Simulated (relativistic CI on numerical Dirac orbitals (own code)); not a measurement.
# Calculated levels, Ts³⁺

Method of calculation: Dirac-Coulomb-Breit CI, separate exchange-only KLI orbitals for each configuration, model QED, valence Slater integrals scaled by 0.85, P86 correlation energy added to each configuration (own radial code, finite nucleus).

CI space (outside the closed core [Rn] 5f14 6d10): 7s2 7p2, 7s2 7p 7d, 7s 7p3, 7s2 7p 8s, 7s2 7d2, 7s2 7p 7f, 7s2 6f2, 7s2 7p 8p, 7s2 7p 6f, 7p4, 7s 7p2 7d, 7s2 7p 9s, 7s2 7p 8d, 7s2 7f2, 7s2 7p 9p, 7s2 5g2. Levels of other configurations are missing.

The lowest level is 7s2 7p2 3P_0, with 70 % of that term; Hund's rules for 7s2 7p2 give 3P with J = 0, in agreement.

```csv
No.,Configuration,Term,J,E (cm⁻¹),%,Next component (%),Lifetime (s)
1,7s2 7p2,3P,0,0.0,70,29 1S,
2,7s2 7p2,3P,1,81023.4,100,,1.89e-04
3,7s2 7p2,1D,2,85113.9,63,36 3P,4.72e-04
4,7s2 7p 8s,3P°,0,166306.2,100,,3.00e-10
5,7s2 7p 8s,3P°,1,166721.7,67,31 1P°,2.03e-10
6,7s2 7p2,3P,2,172238.4,62,35 1D,5.39e-05
7,7s2 7p 7d,1D°,2,178403.4,23,20 3P°,3.88e-09
8,7s2 7p 7d,3F°,2,180915.9,59,17 3D°,1.10e-09
9,7s2 7p2,1S,0,183259.2,69,28 3P,1.61e-06
10,7s2 7p 7d,3D°,1,184256.6,49,26 1P°,1.19e-10
11,7s2 7p 7d,3F°,3,188660.2,50,27 1F°,2.18e-10
12,7s2 7p 8p,3D,1,194055.4,73,23 1P,3.60e-09
13,7s 7p3(4S°),5S°,2,196621.1,23,22 7s2 7p 7d 3P°,1.25e-10
14,7s2 7p 8p,3P,0,198814.8,68,31 1S,2.91e-09
15,7s2 7p 6f,3G,3,203944.0,72,21 1F,
16,7s 7p3(2D°),3D°,1,204769.2,34,22 1P°,3.28e-11
17,7s2 7p 6f,3D,3,206488.8,50,32 3F,
18,7s2 7p 6f,3G,4,208216.2,45,28 1G,
19,7s2 7p 6f,3F,2,209541.3,45,25 1D,
20,7s2 7p 8p,3P,1,216145.9,50,29 3S,7.27e-10
21,7s2 7p 8p,3D,2,217133.7,49,29 1D,7.58e-10
22,7s2 7p 9s,3P°,0,243123.8,99,1 7s 7p3 3P°,5.76e-10
23,7s2 7p 9s,3P°,1,243385.0,66,33 1P°,4.32e-10
24,7s2 7p 8d,3F°,2,250209.4,74,20 1D°,8.57e-10
25,7s2 7p 8d,3D°,1,252311.1,50,31 1P°,8.99e-11
26,7s2 7p 8d,3P°,2,252678.3,42,32 3D°,8.22e-10
27,7s2 7p 8d,3F°,3,253052.8,44,31 1F°,7.97e-10
28,7s2 7p 9p,3D,1,255848.2,74,22 1P,8.18e-09
29,7s2 7p 9p,3P,0,257901.3,67,32 1S,6.07e-09
30,7s2 7p 7f,3G,3,258321.9,72,20 1F,
```

Energies count from the lowest computed level; ° marks odd parity; lifetimes are radiative, by E1, M1, E2, M2, E3 decay to levels of this space only; some are left blank where a channel outside the calculation adds to the decay or the decay crosses a small, uncertain gap. Percentages are summed over parent terms; the parents shown are those of the largest component, closed shells are left out there.

The mean weight of the leading LS term, summed over parents, in these 30 levels is 60 %, and that of the leading jj configuration (from the same eigenvectors) 92 %, so jj coupling describes them better and the LS labels are nominal.

For a near-neutral ion this model can misplace configurations by up to about 10,000 cm⁻¹ (more where the count of f electrons changes) and terms by 10 to 25 % of their spread. Rates follow the energies as ν³ (E1, M1) or ν⁵ (E2), so they and the lifetimes can be off by large factors. The fine structure of a lone outer electron comes out too small, for d and f at times inverted, and misplaced configurations move strength between like terms.

LS names give the leading component of a level, which can be under half, so a name can repeat, a term be missing and a line seem to break the LS rules.

Cost: the calculation behind this needed 3 s of wall time on one thread (processor not recorded).
